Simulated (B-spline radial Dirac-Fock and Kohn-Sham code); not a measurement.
# What relativity does to the binding energies of Db²⁷⁺

System: dubnium as Db²⁷⁺ in the configuration [Xe] 4f14 5d10 (predicted ground configuration).

Both columns are ΔSCF binding energies of the configuration average from a radial B-spline solver: non-relativistic Hartree-Fock with a point nucleus, and Dirac-Fock with a finite nucleus and the Coulomb interaction alone, averaged over the two j levels with weights 2j+1.

```
shell  Hartree-Fock (eV)  Dirac-Fock (eV)  shift (eV)  shift (%)
   1s           133614.4         162656.5   +29042.12     +21.74
   2s            24568.5          32811.0    +8242.47     +33.55
   2p            23866.9          26752.2    +2885.34     +12.09
   3s             7071.4           9243.4    +2172.00     +30.72
   3p             6720.1           7564.7     +844.60     +12.57
   3d             6070.8           6043.3      -27.45      -0.45
   4s             2462.5           3096.8     +634.24     +25.76
   4p             2291.6           2534.2     +242.63     +10.59
   4d             1973.7           1966.4       -7.34      -0.37
   4f             1527.6           1463.8      -63.78      -4.18
   5s             1072.7           1265.8     +193.15     +18.01
   5p              994.3           1066.4      +72.08      +7.25
   5d              849.5            847.5       -1.98      -0.23
```

Relativity binds 1s, 2s, 2p, 3s, 3p, 4s, 4p, 5s, 5p more strongly, among those listed most of all 2s in relative terms, and 3d, 4d, 4f, 5d more weakly, because the contracted s and p shells screen the nucleus better.

Values without a named source are computed, but for edge energies of neutral atoms, which are taken from tables.
